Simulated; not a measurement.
Reaction (formal exchange of groups at the Si–N bond): `N[Si]1(O)CC1` + SiH₄ → `O[Si]1([SiH3])CC1` + NH₃

Program: an electronic-structure code. Geometries: PBE0-D4/def2-TZVP. ΔE: electronic, gas phase. CBS: MP2 limit from def2 TZ/QZ plus the TZ coupled-cluster correction, frozen cores. This one scheme is used for every species. Functionals use def2-TZVPP. B3LYP here is the variant with VWN-RPA as its local correlation; programs differ in this. One conformer a species, not always the lowest.

**Question.** Is it downhill or uphill in electronic energy at CCSD(T)/CBS, and by how much? (Best estimate.)

**Answer.** The calculation gave: Uphill: ΔE = +12.7 kcal/mol.

**Question.** What do these levels give: r2SCAN-D4, PBE0-D4, B3LYP-D4, ωB97X-V, PBE, B3LYP, MP2/def2-TZVPP, SCS-MP2/def2-TZVPP, CCSD(T)/def2-TZVPP, SCS-MP2/def2-QZVPP, HF/CBS(def2), MP2/CBS(def2)? (An estimate is asked.)

**Answer.** The calculation gave: r2SCAN-D4 11.9, PBE0-D4 10.0, B3LYP-D4 12.7, ωB97X-V 13.0, PBE 8.8, B3LYP 13.3, MP2/def2-TZVPP 14.2, SCS-MP2/def2-TZVPP 14.9, CCSD(T)/def2-TZVPP 13.1, SCS-MP2/def2-QZVPP 14.7, HF/CBS(def2) 17.9, MP2/CBS(def2) 13.7 kcal/mol.

Largest T1 diagnostic among the species: 0.012.

From PBE to PBE0 (25 % exact exchange), in def2-TZVPP and without D4, ΔE moves by +1.6 kcal/mol. In def2-TZVPP, CCSD(T) changes the Hartree–Fock value by −4.7 kcal/mol (the triples alone add −0.8 kcal/mol) and MP2 changes it by −3.6 kcal/mol.

Wall times of runs on species here (4 to 13 atoms): PBE0-D4/def2-TZVPP single point (4 runs), 0.45 to 3.1 s each; CCSD(T)/def2-TZVPP single point (4 runs), 1 s to 3.1 min each. They ran on 2 to 4 threads of AMD EPYC 7R13 or Arm Neoverse V2 (where recorded). Some hosts were shared, so the times are rough. The program was a development build.
